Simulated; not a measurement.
Xe1.25+, 52.75 electrons, occupied as [Kr] 4d10 5s2 5p(up 2.5, down 2.25) (fractional occupations, a model configuration).

Calculated with a radial shooting solver on a logarithmic mesh with Libxc functionals: scalar-relativistic Kohn-Sham, PBE, spin-polarised, spherical densities, finite nucleus; Fermi nuclear charge, rms radius 4.7859 fm.

Energy parts (eV):
total: -202627.143
kinetic: 213070.291
electron-nucleus: -489761.514
Hartree: 79130.039
exchange-correlation: -5065.960

Orbitals (lengths in bohr, moments of r in powers of bohr):
orbital,occ.,eigenvalue (eV),<r^2>
1s up,1,-34383.39,0.0009638
1s down,1,-34383.38,0.0009638
2s up,1,-5362.079,0.01549
2s down,1,-5362.075,0.01549
2p up,3,-4812.849,0.01228
2p down,3,-4812.840,0.01228
3s up,1,-1106.994,0.1073
3s down,1,-1106.986,0.1073
3p up,3,-929.5876,0.1074
3p down,3,-929.5777,0.1074
3d up,5,-666.4797,0.09327
3d down,5,-666.4702,0.09327
4s up,1,-210.2374,0.5799
4s down,1,-210.2171,0.5799
4p up,3,-154.0547,0.6658
4p down,3,-154.0341,0.6657
4d up,5,-72.1388,0.8953
4d down,5,-72.1082,0.8945
5s up,1,-31.6459,3.711
5s down,1,-31.4661,3.710
5p up,2.5,-19.4333,5.303
5p down,2.25,-19.2489,5.318

The highest occupied level is 5p down at -19.249 eV. The density falls to 0.001 e/bohr^3 at r = 4.05 bohr. The electron density at the nucleus is 2.807e+05 e/bohr^3 (large components only). The spin density at the nucleus is -0.2138 e/bohr^3 (1s -0.0466, 2s 0.0125, 3s 0.0095, 4s 0.0373, 5s -0.2264).

The run behind this took 0.27 s of wall time on one thread (processor not recorded).
